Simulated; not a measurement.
InH2(iPr) (C₃H₉In). The state is a singlet with charge 0. Geometry PBE-D4/def2-SVP, basis def2-TZVP.

```tsv
run	HOMO (eV)	LUMO (eV)
A	-8.00	-0.82
B	-6.72	-1.59
C	-5.56	-2.30
D	-5.84	-2.03
E	-5.66	-2.32
```

In the def2 sets In takes a core potential; there is no spin–orbit coupling. Another isomer (singlet) lies 0.62 eV lower at PBE0-D4/def2-TZVP; other spin states weren't run for this one.

Problem. The runs used BLYP, CAM-B3LYP, PBE, PBE0, r2SCAN. Estimate which is which.

Solution. A CAM-B3LYP (range-separated); B PBE0 (25 % exact exchange); C BLYP (0 % exact exchange); D r2SCAN (0 % exact exchange); E PBE (0 % exact exchange). Exact exchange lowers occupied and raises empty levels; among semilocal functionals meta-GGAs tend to open the gap a little, and such runs are hard to tell apart. The gap grows from 3.26 eV (BLYP) to 7.18 eV (CAM-B3LYP).

Timing: 5 timed runs behind this (inputs of 13 atoms) needed 2.3 to 3.6 s of wall time each (median 3.1 s), on 2 threads of Intel Xeon Platinum 8488C. The hosts were shared, so the times are rough. The program was a development build.
